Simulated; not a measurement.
Values are calculated unless marked as measured or tabulated.
Lr0.5+, configuration [Rn] 5f14 7s1.5 7p1 (fractional occupations, a model configuration).

Code: a radial shooting solver on a logarithmic mesh with Libxc functionals. Model: scalar-relativistic Kohn-Sham, r2SCAN, spin-unpolarised, spherical densities, finite nucleus; meta-GGA in the generalised Kohn-Sham scheme; Fermi nuclear charge, rms radius 5.95 fm (estimated from 0.836 A^(1/3) + 0.57 fm).

Energy parts (hartree):
total: -37496.4175
kinetic: 46614.9531
electron-nucleus: -97226.3055
Hartree: 13696.7748
exchange-correlation: -581.8399

Orbitals (lengths in bohr, moments of r in powers of bohr):
| orbital | occ. | eigenvalue (hartree) | <r^4> |
|---|---|---|---|
| 1s | 2 | -5656.245 | 1.045e-07 |
| 2s | 2 | -1108.419 | 0.00001344 |
| 2p | 6 | -877.8531 | 0.00001405 |
| 3s | 2 | -290.3764 | 0.0004727 |
| 3p | 6 | -227.7912 | 0.0006260 |
| 3d | 10 | -182.6771 | 0.0004942 |
| 4s | 2 | -79.13621 | 0.009037 |
| 4p | 6 | -58.74960 | 0.01344 |
| 4d | 10 | -41.46808 | 0.01648 |
| 4f | 14 | -24.36045 | 0.01624 |
| 5s | 2 | -18.71856 | 0.1449 |
| 5p | 6 | -12.16864 | 0.2497 |
| 5d | 10 | -6.15452 | 0.4713 |
| 6s | 2 | -2.88232 | 3.448 |
| 6p | 6 | -1.35570 | 9.675 |
| 5f | 14 | -0.67226 | 2.967 |
| 7s | 1.5 | -0.34645 | 235.6 |
| 7p | 1 | -0.15624 | 895.9 |

The highest occupied level is 7p at -4.251 eV. The electron density at the nucleus is 1.781e+07 e/bohr^3 (large components only).

Timing: the run behind this needed 0.24 s of wall time on one thread (processor not recorded).
